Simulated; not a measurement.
`C[CH](C)[InH][CH](C)C` and `C[CH](C)[InH2]` differ in one atom or group.

PBE0-D4/def2-TZVP geometries, multiplicity 1. Each molecule was computed in one conformer, which needn't be the lowest.

Elements past krypton have def2 core potentials.

```csv
property,`C[CH](C)[InH][CH](C)C`
HOMO energy (PBE/def2-TZVPP) / eV,-5.18
LUMO energy (ωB97M-V/def2-TZVPP) / eV,0.05
size of the dipole moment (ωB97M-V/def2-TZVPP) / D,0.78
size of the dipole moment (B3LYP/def2-TZVPP) / D,0.84
LUMO energy (B3LYP/def2-TZVPP) / eV,-1.59
HOMO energy (B3LYP/def2-TZVPP) / eV,-6.06
```

Q: Give the same properties after the change, and the shifts. (An estimate is asked.)

A: The calculation gave: 
```csv
property,`C[CH](C)[InH2]`,shift
HOMO energy (PBE/def2-TZVPP) / eV,-5.69,-0.51
LUMO energy (ωB97M-V/def2-TZVPP) / eV,-0.14,-0.19
size of the dipole moment (ωB97M-V/def2-TZVPP) / D,0.84,0.06
size of the dipole moment (B3LYP/def2-TZVPP) / D,0.95,0.11
LUMO energy (B3LYP/def2-TZVPP) / eV,-1.86,-0.27
HOMO energy (B3LYP/def2-TZVPP) / eV,-6.59,-0.53
```

With PBE0 the HOMO falls by 0.52 eV and the LUMO falls by 0.26 eV, so the gap widens by about 0.26 eV. PBE moves the HOMO by -0.51 eV and ωB97M-V by -0.53 eV. Dipoles are sizes alone; their direction can turn.

B3LYP here is the variant with VWN-RPA as its local correlation; programs differ in this.

Positive LUMOs are unbound, so they and the gaps depend on the basis.

Wall times of runs on species here (13 to 22 atoms): PBE0-D4/def2-TZVPP single point (2 runs), 7 to 7.5 s each on 2 to 4 threads, plus one NVIDIA H100 GPU for one of the runs; PBE0-D4/def2-TZVP vibrational analysis, 10 min on 2 threads. The processor wasn't recorded. Some GPUs were shared with other jobs. The program was a development build.
